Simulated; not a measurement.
Neutral darmstadtium, configuration [Rn] 5f14 6d9 7s1 (a chosen configuration; the ground configuration is not known). All-electron calculation, scalar-relativistic Kohn-Sham, SCAN, spin-polarised, spherical densities, finite nucleus; open shells are filled with parallel spins first (spin-orbit coupling, left out, can overturn this in heavy ions); meta-GGA in the generalised Kohn-Sham scheme; Fermi nuclear charge, rms radius 6.05 fm (estimated from 0.836 A^(1/3) + 0.57 fm). Program: a radial shooting solver on a logarithmic mesh with Libxc functionals.

Normalised radial functions P(r) = r R(r), r in bohr:

r,6p up
0.00218,0.0173
0.002979,0.0274
0.004102,0.0431
0.005604,0.0660
0.007656,0.0979
0.01046,0.1388
0.01429,0.1835
0.01952,0.2169
0.02667,0.2104
0.03644,0.1280
0.04978,-0.0432
0.068,-0.2373
0.0929,-0.2859
0.1269,-0.0440
0.1748,0.3353
0.2388,0.3335
0.3262,-0.2060
0.4457,-0.5873
0.6088,-0.1218
0.8318,0.7478
1.136,1.0857
1.552,0.7701
2.121,0.3243
2.897,0.0809
3.958,0.0118
5.407,0.0007
7.387,0.0000

6p up: eigenvalue -52.820 eV, 4 radial nodes at r = 0.0465, 0.132, 0.295, 0.636 bohr, <r> = 1.23 bohr, 90 % of the charge inside 1.77 bohr.

Empty levels of this run are not shown, since the potential may be unsettled where no density lies.

Cost: the calculation behind this took 0.36 s of wall time on one thread (processor not recorded).
